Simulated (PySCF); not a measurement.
H₆InP (SMILES P.[InH3]), singlet, geometry from GFN2-xTB (such geometries of metal compounds can be far from the true shape) (core potentials on In); PBE/def2-SVP run with PySCF.

This input is right and runs as meant.

Here is a job for PySCF.
```python
from pyscf import gto, scf, dft

mol = gto.M(
    atom='''
In   -0.578152   -0.251405    0.354555
H     0.168128   -0.931587    1.711810
H    -1.496475    1.159457    0.518282
H    -0.831184   -1.234964   -1.013621
P     1.613338    0.731673   -0.942109
H     2.369426   -0.350326   -1.356775
H     2.682115    1.607749   -0.877873
H     1.237352    1.093408   -2.223402
''',
    basis='def2-svp',
    ecp={'In': 'def2-svp'},
    charge=0,
    spin=0,
    verbose=4,
)

mf = dft.RKS(mol)
mf.xc = 'pbe'
mf.kernel()
```

It converges to -534.74073 Eh.

Edit:
```diff
 mf = dft.RKS(mol)
-mf.xc = 'pbe'
+mf.xc = ',pbe'
 mf.kernel()
```

Task: What happens when this is run?

Result: A comma was put ahead of the name, which keeps the correlation part alone. The run ends without an error, but with the wrong result: -495.38735 Eh against -534.74073 Eh for the correct input (39.35 Eh). Signs: functional in use ,pbe in place of pbe.

Edit:
```diff
 mf = dft.RKS(mol)
-mf.xc = 'pbe'
+mf.xc = 'pbe,'
 mf.kernel()
```

Task: Predict the outcome of the edited job.

Result: A comma was put behind the name, which keeps the exchange part alone. The run ends without an error, but with the wrong result: -533.07901 Eh against -534.74073 Eh for the correct input (1042.7 kcal/mol). Signs: functional in use pbe, in place of pbe.
